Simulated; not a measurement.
Consider the formal exchange of groups at a B–O bond: `[SiH3]OBCl` + `CS[SiH3]` → `CS[SiH2]BCl` + `O[SiH3]`.

Program: an electronic-structure code. Geometries: PBE0-D4/def2-TZVP. ΔE: electronic, gas phase. CCSD(T)/CBS is the MP2 limit (def2-TZVPP, def2-QZVPP) plus CCSD(T) − MP2 in def2-TZVPP, frozen cores. This one scheme is used for every species. Functionals use def2-TZVPP. B3LYP here is the variant with VWN-RPA as its local correlation; programs differ in this. One conformer a species, not always the lowest.

```csv
level,ΔE (kJ/mol),difference from CCSD(T)/CBS
PBE-D4,151.2,-10.3
r2SCAN-D4,163.9,2.4
PBE0-D4,155.5,-6.0
B3LYP-D4,166.0,4.5
ωB97M-V,167.4,5.9
B2PLYP,169.8,8.3
PBE,153.4,-8.1
r2SCAN,164.8,3.3
PBE0,157.8,-3.7
B3LYP,169.4,7.9
HF/def2-TZVPP,183.9,22.4
MP2/def2-TZVPP,168.1,6.6
SCS-MP2/def2-TZVPP,170.3,8.8
CCSD/def2-TZVPP,166.1,4.6
HF/def2-QZVPP,185.2,23.7
MP2/CBS(def2),165.6,4.1
CCSD(T)/CBS,161.5,0
```

Largest T1 diagnostic among the species: 0.012.

In def2-TZVPP, CCSD(T) changes the Hartree–Fock value by −19.9 kJ/mol (the triples alone add −2.1 kJ/mol) and MP2 changes it by −15.8 kJ/mol. From PBE to PBE0 (25 % exact exchange), in def2-TZVPP and without D4, ΔE moves by +4.4 kJ/mol.

CCSD(T)/CBS has its own doubt, a few kJ/mol and more with outer-core shells, so smaller differences from it don't rank the levels.

Wall-clock times of runs on species here (6 to 11 atoms): PBE-D4/def2-TZVPP single point (4 runs), 1.1 to 3.8 s each; PBE0-D4/def2-TZVP vibrational analysis (3 runs), 22 s to 3.2 min each. They ran on 2 to 4 threads of Arm Neoverse V1 or Arm Neoverse V2 (where recorded). Some hosts were shared, so the times are rough. The program was a development build.
